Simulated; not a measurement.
Reactions of CH$_{7}$BN$_{2}$ (`NBCN`).

Calculated with an electronic-structure code (gas phase, PBE0-D4/def2-TZVP geometries, no zero-point term in ΔE). CCSD(T)/CBS adds triple-zeta CCSD(T) − MP2 to the extrapolated MP2 energy (def2 sets, frozen cores). This one scheme is used for every species. DFT in def2-TZVPP. For Br, Ge, Se outer-core shells are correlated without core-valence functions, which leaves a few kJ/mol of doubt a bond. Scalar relativity is left out up to krypton. Each species was taken in one conformer, which may not be the lowest.

```csv
reaction,ωB97X-V (kcal/mol),MP2/CBS(def2) (kcal/mol),ωB97M-V (kcal/mol),CCSD(T)/CBS(def2) (kcal/mol)
`NBCN` + `OCF` → `NBOCF` + CH₃NH₂,-29.2,-29.3,-29.1,-29.0
`NBCN` + `[OH][GeH3]` → `NC[O][GeH3]` + `BN`,8.7,10.8,9.6,10.0
`NBCN` + NH₃ → `NBN` + CH₃NH₂,-23.7,-23.8,-23.7,-23.2
`NBCN` + H–F → `NBF` + CH₃NH₂,-35.3,-33.2,-35.1,-33.6
`NBCN` + H–F → `NCBF` + NH₃,-4.9,-2.5,-4.4,-3.3
`NBCN` + H₂Se → `NB[SeH]` + CH₃NH₂,-16.1,-18.6,-15.8,-17.2
`NBCN` + `N[SiH3]` → `NCN[SiH3]` + `BN`,9.6,10.6,10.3,10.4
`NBCN` + `[SH][GeH3]` → `NB[S][GeH3]` + CH₃NH₂,-18.0,-20.1,-17.7,-18.6
`NBCN` + `O[SiH3]` → `NBO[SiH3]` + CH₃NH₂,-30.9,-30.9,-30.8,-30.8
`NBCN` + HBr → `NBCBr` + NH₃,-11.3,-14.2,-11.8,-12.9
```

Largest T1 diagnostic: 0.012, for `BN`.

Wall times of runs on species here (2 to 12 atoms): PBE0-D4/def2-TZVPP single point (22 runs), 0.15 to 3.4 s each; PBE0-D4/def2-TZVP vibrational analysis (19 runs), 1.2 s to 2.8 min each. They ran on 2 to 4 threads of various AMD EPYC, Arm Neoverse and Intel Xeon processors (where recorded). Some hosts were shared, so the times are rough. The program was a development build.
